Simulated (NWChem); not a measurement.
System: C$_{3}$H$_{6}$O$_{2}$; SMILES CC1OCO1

The following NWChem deck was run.

```
start job
memory heap 200 mb stack 900 mb global 1100 mb
geometry units angstroms noautosym nocenter noautoz
  C      0.268967    -1.747715     0.000000
  C     -0.443212    -0.427352     0.000000
  O     -0.035472     0.466082    -1.024547
  C      0.268753     1.383236     0.000000
  O     -0.035472     0.466082     1.024547
  H      1.356499    -1.590032     0.000000
  H     -0.014016    -2.325064     0.892748
  H     -0.014016    -2.325064    -0.892748
  H     -1.545868    -0.566815     0.000000
  H      1.326601     1.712989     0.000000
  H     -0.398118     2.270807     0.000000
end
basis spherical
  * library 6-311g**
end
dft
  xc b3lyp
  iterations 150
end
property
  shielding 9 1 2 3 4 6 7 9 10 11
end
task dft property
```

Excerpt of the output:

```
             Northwest Computational Chemistry Package (NWChem) 7.3.0
             --------------------------------------------------------

                             Geometry "geometry" -> ""
                             -------------------------

 Output coordinates in angstroms (scale by  1.889725989 to convert to a.u.)

  No.       Tag          Charge          X              Y              Z
 ---- ---------------- ---------- -------------- -------------- --------------
    1 C                    6.0000     0.26896700    -1.74771500     0.00000000
    2 C                    6.0000    -0.44321200    -0.42735200     0.00000000
    3 O                    8.0000    -0.03547200     0.46608200    -1.02454700
    4 C                    6.0000     0.26875300     1.38323600     0.00000000
    5 O                    8.0000    -0.03547200     0.46608200     1.02454700
    6 H                    1.0000     1.35649900    -1.59003200     0.00000000
    7 H                    1.0000    -0.01401600    -2.32506400     0.89274800
    8 H                    1.0000    -0.01401600    -2.32506400    -0.89274800
    9 H                    1.0000    -1.54586800    -0.56681500     0.00000000
   10 H                    1.0000     1.32660100     1.71298900     0.00000000
   11 H                    1.0000    -0.39811800     2.27080700     0.00000000

 Effective nuclear repulsion energy (a.u.)     192.2177867433

                              NWChem Property Module
                              ----------------------

  itol2e modified to match energy
  convergence criterion.

                                 NWChem DFT Module
                                 -----------------

 Summary of "ao basis" -> "ao basis" (spherical)
 ------------------------------------------------------------------------------
       Tag                 Description            Shells   Functions and Types
 ---------------- ------------------------------  ------  ---------------------
 C                          6-311g**                 8       18   4s3p1d
 O                          6-311g**                 8       18   4s3p1d
 H                          6-311g**                 4        6   3s1p

  itol2e modified to match energy
  convergence criterion.

            General Information
            -------------------
          SCF calculation type: DFT
          Wavefunction type:  closed shell.
          No. of atoms     :    11
          No. of electrons :    40
           Alpha electrons :    20
            Beta electrons :    20
          Charge           :     0
          Spin multiplicity:     1
          Use of symmetry is: off; symmetry adaption is: off
          Maximum number of iterations: 150
          AO basis - number of functions:   126
                     number of shells:    64
          Convergence on energy requested:  1.00D-07
          Convergence on density requested:  1.00D-05
          Convergence on gradient requested:  5.00D-04

              XC Information
              --------------
                         B3LYP Method XC Potential
                     Hartree-Fock (Exact) Exchange  0.200
                        Slater Exchange Functional  0.800 local
                    Becke 1988 Exchange Functional  0.720 non-local
              Lee-Yang-Parr Correlation Functional  0.810
                  VWN I RPA Correlation Functional  0.190 local

             Grid Information
             ----------------
          Grid used for XC integration:  fine
          Radial quadrature: Mura-Knowles
          Angular quadrature: Lebedev.
          Tag              B.-S. Rad. Rad. Pts. Rad. Cut. Ang. Pts.
          ---              ---------- --------- --------- ---------
          C                   0.70       70          12.0       590
          O                   0.60       70          10.0       590
          H                   0.35       60          12.0       590
          Grid pruning is: on
          Number of quadrature shells:   710
          Spatial weights used:  Erf1

      Superposition of Atomic Density Guess
      -------------------------------------

 Sum of atomic energies:        -265.55676257

      Non-variational initial energy
      ------------------------------

 Total energy =    -268.456392
 1-e energy   =    -742.373550
 2-e energy   =     281.699371
 HOMO         =      -0.289375
 LUMO         =       0.099614

   convergence    iter        energy       DeltaE   RMS-Dens  Diis-err
 ---------------- ----- ----------------- --------- --------- ---------
 d= 0,ls=0.0,diis     1   -268.2748973703 -4.60D+02  7.92D-03  1.37D+00
 d= 0,ls=0.0,diis     2   -268.2297220087  4.52D-02  4.90D-03  1.91D+00
 d= 0,ls=0.0,diis     3   -268.3959571526 -1.66D-01  1.04D-03  8.72D-02
 d= 0,ls=0.0,diis     4   -268.4018093259 -5.85D-03  4.66D-04  8.57D-03
 d= 0,ls=0.0,diis     5   -268.4026180635 -8.09D-04  9.19D-05  2.69D-04
  Resetting Diis
 d= 0,ls=0.0,diis     6   -268.4026492814 -3.12D-05  1.21D-05  5.02D-06
 d= 0,ls=0.0,diis     7   -268.4026497981 -5.17D-07  6.68D-06  6.82D-07
 d= 0,ls=0.0,diis     8   -268.4026497711  2.70D-08  3.57D-06  9.09D-07

         Total DFT energy =     -268.402649771111
      One electron energy =     -746.044456551996
           Coulomb energy =      321.215767781276
    Exchange-Corr. energy =      -35.791747743742
 Nuclear repulsion energy =      192.217786743350

 Numeric. integr. density =       39.999998597322

                       DFT Final Molecular Orbital Analysis
                       ------------------------------------

 Vector   18  Occ=2.000000D+00  E=-3.319315D-01
              MO Center=  1.1D-02,  4.4D-01, -2.0D-09, r^2= 1.9D+00
   Bfn.  Coefficient  Atom+Function         Bfn.  Coefficient  Atom+Function
  ----- ------------  ---------------      ----- ------------  ---------------
    45      0.280410   3 O  pz               81      0.280410   5 O  pz
    49      0.272308   3 O  pz               85      0.272308   5 O  pz
    41      0.195200   3 O  pz               77      0.195200   5 O  pz
    27     -0.141343   2 C  pz               63     -0.136833   4 C  pz
    46     -0.124679   3 O  s                82      0.124679   5 O  s

 Vector   19  Occ=2.000000D+00  E=-3.106749D-01
              MO Center= -8.2D-02,  4.3D-01,  5.5D-09, r^2= 1.8D+00
   Bfn.  Coefficient  Atom+Function         Bfn.  Coefficient  Atom+Function
  ----- ------------  ---------------      ----- ------------  ---------------
    47      0.285445   3 O  px               83     -0.285445   5 O  px
    43      0.271064   3 O  px               79     -0.271064   5 O  px
    39      0.189220   3 O  px               75     -0.189220   5 O  px
    48     -0.130215   3 O  py               84      0.130215   5 O  py
    44     -0.114282   3 O  py               80      0.114282   5 O  py

 Vector   20  Occ=2.000000D+00  E=-2.524548D-01
              MO Center= -7.4D-02,  4.8D-01, -7.5D-09, r^2= 2.7D+00
   Bfn.  Coefficient  Atom+Function         Bfn.  Coefficient  Atom+Function
  ----- ------------  ---------------      ----- ------------  ---------------
    43      0.238554   3 O  px               47      0.237642   3 O  px
    79      0.238554   5 O  px               83      0.237642   5 O  px
   110      0.191670   9 H  s               122      0.190631  11 H  s
   116     -0.185824  10 H  s                39      0.164784   3 O  px
    75      0.164784   5 O  px               10     -0.163341   1 C  s

[...]

          -----------------------------------------
          Chemical Shielding Tensors (GIAO, in ppm)
          -----------------------------------------

                                NWChem CPHF Module
                                ------------------

  scftype          =     RHF
  nclosed          =       20
  nopen            =        0
  variables        =     2120
  # of vectors     =        3
  tolerance        = 0.10D-03
  level shift      = 0.00D+00
  max iterations   =       50
  max subspace     =       30

 SCF residual:    5.6465401835705880E-005

Iterative solution of linear equations
  No. of variables     2120
  No. of equations        3
  Maximum subspace       30
        Iterations       50
       Convergence  1.0D-04

   iter   nsub   residual    time
   ----  ------  --------  ---------
     1      3    4.56D-01     186.0
     2      6    1.78D-02     198.0
     3      9    8.94D-04     215.1
     4     12    4.69D-05     235.1

      Atom:    1  C
        Diamagnetic
    242.7705     -5.5415     -0.0000
     -5.5415    255.3155      0.0000
     -0.0000      0.0000    241.0307

        Paramagnetic
    -89.0093    -10.2963      0.0000
    -10.2963    -83.4413      0.0000
      0.0000      0.0000    -96.2434

        Total Shielding Tensor
    153.7612    -15.8378      0.0000
    -15.8378    171.8742      0.0000
      0.0000      0.0000    144.7873

           isotropic =     156.8076
          anisotropy =      36.3817

          Principal Components and Axis System
                 1           2           3
              181.0621    144.7873    144.5733

      1        -0.5018      0.0000      0.8650
      2         0.8650      0.0000      0.5018
      3         0.0000      1.0000     -0.0000

      Atom:    2  C
        Diamagnetic
    240.4024      0.7824      0.0000
      0.7824    254.9266     -0.0000
      0.0000     -0.0000    249.1323

        Paramagnetic
   -196.3758    -11.2248     -0.0000
    -11.2248   -201.6573     -0.0000
     -0.0000     -0.0000   -143.7213

        Total Shielding Tensor
     44.0266    -10.4424     -0.0000
    -10.4424     53.2694     -0.0000
     -0.0000     -0.0000    105.4109

           isotropic =      67.5690
          anisotropy =      56.7629

          Principal Components and Axis System
                 1           2           3
              105.4109     60.0673     37.2287

      1        -0.0000     -0.5456      0.8381
      2        -0.0000      0.8381      0.5456
      3         1.0000      0.0000      0.0000

      Atom:    3  O
        Diamagnetic
    370.3184     15.4231     -2.2079
     15.4231    401.7407     -0.1789
     -2.2079     -0.1789    391.6066

        Paramagnetic
   -186.5232     44.7391      6.0625
     44.7391    -97.3712    -36.4380
      6.0625    -36.4380   -124.7409

        Total Shielding Tensor
    183.7952     60.1621      3.8546
     60.1621    304.3695    -36.6169
      3.8546    -36.6169    266.8657

           isotropic =     251.6768
          anisotropy =     137.3877

          Principal Components and Axis System
                 1           2           3
              343.2686    255.7899    155.9719

      1         0.3155      0.3032      0.8992
      2         0.8618      0.3050     -0.4053
      3        -0.3971      0.9028     -0.1651

      Atom:    4  C
        Diamagnetic
    240.0648      3.4543      0.0000
      3.4543    250.6621      0.0000
      0.0000      0.0000    249.9110

        Paramagnetic
   -175.3902     -4.0317      0.0000
     -4.0317   -196.3079      0.0000
      0.0000      0.0000   -135.7961

        Total Shielding Tensor
     64.6745     -0.5774      0.0000
     -0.5774     54.3542      0.0000
      0.0000      0.0000    114.1149

           isotropic =      77.7145
          anisotropy =      54.6005

          Principal Components and Axis System
                 1           2           3
              114.1149     64.7068     54.3220

      1         0.0000      0.9984      0.0557
      2         0.0000     -0.0557      0.9984
      3         1.0000     -0.0000     -0.0000

      Atom:    5  H
        Diamagnetic
     37.4966     -2.2459     -0.0000
     -2.2459     27.3660     -0.0000
     -0.0000     -0.0000     22.7193

        Paramagnetic
     -3.6480      1.4574      0.0000
      1.4574      1.8166      0.0000
      0.0000      0.0000      4.7703

        Total Shielding Tensor
     33.8487     -0.7886     -0.0000
     -0.7886     29.1827      0.0000
     -0.0000      0.0000     27.4896

           isotropic =      30.1736
          anisotropy =       5.7071

          Principal Components and Axis System
                 1           2           3
               33.9783     29.0530     27.4896

      1         0.9867      0.1623     -0.0000
      2        -0.1623      0.9867     -0.0000
      3        -0.0000      0.0000      1.0000

      Atom:    6  H
        Diamagnetic
     23.9037      0.7638     -2.2334
      0.7638     32.7158     -7.0871
     -2.2334     -7.0871     31.5703

        Paramagnetic
      4.3501     -0.0080      1.2069
     -0.0080     -0.5024      3.5664
      1.2069      3.5664     -0.6582

        Total Shielding Tensor
     28.2539      0.7558     -1.0266
      0.7558     32.2134     -3.5207
     -1.0266     -3.5207     30.9120

           isotropic =      30.4598
          anisotropy =       7.3489

          Principal Components and Axis System
                 1           2           3
               35.3590     28.3126     27.7077

      1         0.1719      0.7274      0.6643
      2         0.7527     -0.5320      0.3879
      3        -0.6356     -0.4333      0.6390

      Atom:    7  H
        Diamagnetic
     39.9981      3.0535      0.0000
      3.0535     25.4477     -0.0000
      0.0000     -0.0000     22.6344

        Paramagnetic
    -12.8699     -3.1253     -0.0000
     -3.1253     -0.0114     -0.0000
     -0.0000     -0.0000      0.7545

        Total Shielding Tensor
     27.1282     -0.0717      0.0000
     -0.0717     25.4363     -0.0000
      0.0000     -0.0000     23.3889

           isotropic =      25.3178
          anisotropy =       2.7201

          Principal Components and Axis System
                 1           2           3
               27.1312     25.4333     23.3889

      1         0.9991      0.0423     -0.0000
      2        -0.0423      0.9991      0.0000
      3         0.0000     -0.0000      1.0000

      Atom:    8  H
        Diamagnetic
     36.7476      7.0256     -0.0000
      7.0256     27.5781      0.0000
     -0.0000      0.0000     23.5491

        Paramagnetic
    -10.7978     -4.4783      0.0000
     -4.4783     -0.0811      0.0000
      0.0000      0.0000      0.4098

        Total Shielding Tensor
     25.9498      2.5473      0.0000
      2.5473     27.4970      0.0000
      0.0000      0.0000     23.9589

           isotropic =      25.8019
          anisotropy =       5.3755

          Principal Components and Axis System
                 1           2           3
               29.3856     24.0612     23.9589

      1         0.5956      0.8033     -0.0000
      2         0.8033     -0.5956      0.0000
      3         0.0000      0.0000      1.0000

      Atom:    9  H
        Diamagnetic
     26.5629     -6.9564     -0.0000
     -6.9564     37.3395      0.0000
     -0.0000      0.0000     23.3446

        Paramagnetic
     -2.9855      6.2876      0.0000
      6.2876     -9.0135     -0.0000
      0.0000     -0.0000      1.1614

        Total Shielding Tensor
     23.5774     -0.6688      0.0000
     -0.6688     28.3260      0.0000
      0.0000      0.0000     24.5060

           isotropic =      25.4698
          anisotropy =       4.4229

          Principal Components and Axis System
                 1           2           3
               28.4184     24.5060     23.4850

      1        -0.1369      0.0000      0.9906
      2         0.9906     -0.0000      0.1369
      3         0.0000      1.0000     -0.0000
```

Level: B3LYP/6-311G** (spherical d), GIAO. All runs use the structure optimised with PBE0/def2-SVP. The output numbers the shielded atoms by their place in the input's list. The printed shielding anisotropy is the first printed principal value minus the mean of the other two.
